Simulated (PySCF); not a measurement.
Identify the unknown among the candidates.

All candidates are C7H5NOS.

- NMR, other nuclei: isotropic shieldings of nuclei other than C and H, by class: -68 (1 N), 36 (1 O), -498 (1 S) ppm [GIAO PBE0/pcSseg-1]
- Rotational structure: rotational constants A, B, C: 3.291, 0.625, 0.527 GHz [GFN2-xTB]
- Polarisability: 124.2 au [CAM-B3LYP/def2-SVPD]
- UV, strongest line: among the 8 lowest singlet transitions: S2 at 3.85 eV (322 nm, f = 0.558) [TDDFT CAM-B3LYP/def2-SVPD]
- 1H NMR: chemical shifts (computed TMS as zero) by class: 7.94 (1 H), 7.34 (1 H), 3.28 (3 H) ppm [GIAO PBE0/pcSseg-1]
- Triplet: lowest triplet excitation (Tamm–Dancoff): 1.74 eV [TDA CAM-B3LYP/def2-SVPD]
- 13C NMR: chemical shifts (computed TMS as zero) by class: 236.8 (1 C), 164.9 (1 C), 134.6 (1 C), 133.4 (1 C), 127.5 (1 C), 116.4 (1 C), 39.0 (1 C) ppm [GIAO PBE0/pcSseg-1]

Gas-phase values; electronic properties from PySCF, density fitting. Levels stand in brackets. The structure is a single GFN2-xTB conformer in the gas phase; no vibrational or solvent corrections. Each NMR value is the plain mean over a class of atoms that symmetry, rotation or inversion makes alike.

Question: Which candidate is it?
A. `C=Nc1cc2occc2s1`
B. `Sc1ccc2cnoc2c1`
C. `O=Cc1cc2[nH]ccc2s1`
D. `CC(=S)c1ccc(C#N)o1`

Answer: D. It is `CC(=S)c1ccc(C#N)o1`. Numbering: `[CH3:1][C:2](=[S:3])[c:4]1[cH:5][cH:6][c:7]([C:8]#[N:9])[o:10]1`. Its formula, C7H5NOS, gives 6 degrees of unsaturation: 1 ring and 5 π bonds in the structure found (Kekulé form). 7 carbons fall into 7 classes; from least to most shielded: thiocarbonyl carbon [C2] (236.8 ppm), substituted aromatic carbon [C4] (164.9 ppm), aromatic CH carbon [C6] (134.6 ppm), substituted aromatic carbon [C7] (133.4 ppm), aromatic CH carbon [C5] (127.5 ppm), nitrile carbon [C8] (116.4 ppm), methyl carbon [C1] (39.0 ppm). Hydrogen classes from least to most shielded: 1 H on an aromatic CH carbon, C5 (7.94 ppm), 1 H on an aromatic CH carbon, C6 (7.34 ppm), 3 H on a methyl carbon, C1 (3.28 ppm). The other shieldings belong to: -68 ppm, nitrile nitrogen [N9]; 36 ppm, furan-type oxygen [O10]; -498 ppm, thiocarbonyl sulfur [S3]. The optimised geometry has point group Cs and is an asymmetric top.

The others, at the same levels:
- `Sc1ccc2cnoc2c1` fails: its computed lowest triplet excitation (Tamm–Dancoff) is 3.43 eV (against 1.74 eV), strongest line among the 8 lowest singlet transitions is S4 at 5.98 eV (207 nm, f = 0.313) (against S2 at 3.85 eV) and static isotropic polarisability is 110.5 au (against 124.2 au).
- `O=Cc1cc2[nH]ccc2s1` fails: its computed 13C shifts are 184.2 (1 C), 152.8 (1 C), 142.5 (1 C), 141.2 (1 C), 130.6 (1 C), 122.4 (1 C), 108.1 (1 C) ppm, 1H shifts are 10.06 (1 H), 7.83 (1 H), 7.29 (1 H), 7.16 (1 H), 6.77 (1 H) ppm and rotational constant A is 3.577 GHz (against 3.291 GHz).
- `C=Nc1cc2occc2s1` fails: its computed 13C shifts are 164.8 (1 C), 161.6 (1 C), 149.5 (1 C), 147.3 (1 C), 137.1 (1 C), 112.8 (1 C), 97.9 (1 C) ppm, 1H shifts are 7.89 (1 H), 7.62 (1 H), 7.12 (1 H), 6.98 (1 H), 6.95 (1 H) ppm and rotational constant A is 3.131 GHz (against 3.291 GHz).

Each candidate is one conformer, not necessarily the lowest. The conformers computed, where there is a choice (atom-mapped SMILES and torsion angles):
- `[CH3:1][C:2](=[S:3])[c:4]1[cH:5][cH:6][c:7]([C:8]#[N:9])[o:10]1`: C1–C2–C4–C5 180°
- `[SH:1][c:2]1[cH:3][cH:4][c:5]2[cH:6][n:7][o:8][c:9]2[cH:10]1`: H–S1–C2–C3 180°
- `[O:1]=[CH:2][c:3]1[cH:4][c:5]2[nH:6][cH:7][cH:8][c:9]2[s:10]1`: O1–C2–C3–C4 180°
- `[CH2:1]=[N:2][c:3]1[cH:4][c:5]2[o:6][cH:7][cH:8][c:9]2[s:10]1`: C1–N2–C3–C4 -26°

Wall times with 15 atoms in the input: PBE0/pcSseg-1 NMR shielding (3 runs), 36 s to 2 min each; TDDFT CAM-B3LYP/def2-SVPD (2 runs), 72 to 73 s each. They ran on one thread of Arm Neoverse V1 or Arm Neoverse V2 (where recorded). The times give a sense of scale, and aren't a controlled comparison. Some hosts were shared with other jobs, which can slow a run.
